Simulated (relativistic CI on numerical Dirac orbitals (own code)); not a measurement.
## One change at a time: Bh LXI

Base calculation: Dirac-Coulomb-Breit CI, orbitals from a KLI potential per configuration, QED by a radiative potential, unscaled Slater integrals.

CI space (outside the closed core [Ar] 3d10): 4s²4p⁶4d¹⁰4f, 4s²4p⁶4d⁹4f², 4s²4p⁵4d¹⁰4f², 4s²4p⁶4d¹⁰5s, 4s²4p⁶4d¹⁰5p, 4s4p⁶4d¹⁰4f², 4s²4p⁶4d⁹4f5s, 4s²4p⁶4d¹⁰5d, 4s²4p⁶4d⁹4f5p, 4s²4p⁶4d¹⁰5f, 4s²4p⁶4d¹⁰5g, 4s²4p⁵4d¹⁰4f5s, 4s²4p⁶4d¹⁰6s, 4s²4p⁶4d⁹4f5f, 4s²4p⁶4d¹⁰6p, 4s²4p⁶4d¹⁰6d, 4s²4p⁶4d¹⁰6f, 4s4p⁶4d¹⁰5s², 4s²4p⁶4d¹⁰7s, 4s²4p⁶4d¹⁰7p, 4s4p⁶4d¹⁰4f5p, 4s4p⁶4d¹⁰5s5d, 4s²4p⁶4d¹⁰8s, 4p⁶4d¹⁰4f³, 4p⁶4d⁹4f⁴, 4p⁵4d¹⁰4f⁴, 4p⁶4d⁹4f³5s. Double excitations out of closed p, d and f shells are left out; levels of such configurations are missing from the list, as are those of other unlisted configurations, and high levels can miss mixing partners. These lack a partner that the ground configuration has and come out too high: 4s²4p⁶4d⁹4f5p, 4s²4p⁵4d¹⁰4f5s, 4s²4p⁶4d⁹4f5f.

The lowest level and the first level of each name with at least 55 % of one term (blank where a level has no safe partner in the second run):

```
              Level  Base (eV)  Shift (eV)
4s²4p⁶4d¹⁰4f ²F°5/2      0.000       0.000
4s²4p⁶4d¹⁰4f ²F°7/2     36.392      +1.097
 4s²4p⁶4d⁹4f² ⁴F3/2    359.467      +1.188
4s²4p⁶4d⁹4f² ⁴K15/2    397.660      +3.294
4s²4p⁶4d⁹4f² ²L17/2    404.963      +3.891
 4s²4p⁶4d⁹4f² ²D3/2    406.501      +2.222
4s²4p⁶4d⁹4f² ²K15/2    418.860      +3.445
4s²4p⁶4d⁹4f² ²I13/2    420.815      +3.188
4s²4p⁶4d⁹4f² ⁴K17/2    433.875      +4.530
 4s²4p⁶4d⁹4f² ²F7/2    437.063      +3.145
```

At this charge energies of transitions that change n are usually good to better than 1 %, and those within a shell (Δn = 0) to a few per cent.

Q: One thing was changed in a second run, which moved the levels as shown. Which?
A. QED terms removed
B. Breit term removed
C. configuration mixing switched off

A: B. Breit term removed. The Breit term mainly narrows fine-structure intervals, so removing it widens them.

LS names give the leading component of a level, which can be under half, so a name can repeat, a term be missing and a line seem to break the LS rules.

Of two timed runs behind this, the shorter took 2.4 s of wall time and the longer 3.6 s, on one thread of Arm Neoverse V1. The hosts were shared, so the times are rough.
